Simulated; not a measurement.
Input:

Input:
```yaml
crystal:
  periodic: [false, false, false]
  atoms:
    - {symbol: Ga, position_ang: [-0.01853539, -0.00275091, 0.01635117]}
    - {symbol: Br, position_ang: [-0.17668984, 1.77893443, -1.41744864]}
    - {symbol: Br, position_ang: [0.13963283, -1.78444710, 1.45016072]}
basis:
  gaussian:
    orbitals: def2-TZVP
hamiltonian:
  xc: b3lyp
  dispersion: d3bj
total_charge: 1
relax: {f_tol: 0.002, max_steps: 150}
```

Question: Which total energy does the run end on?

Answer: -7073.07469 Eh (B3LYP-D3(BJ)/def2-TZVP). The basis has 144 functions. The run takes about 20 core-seconds (a rough figure).
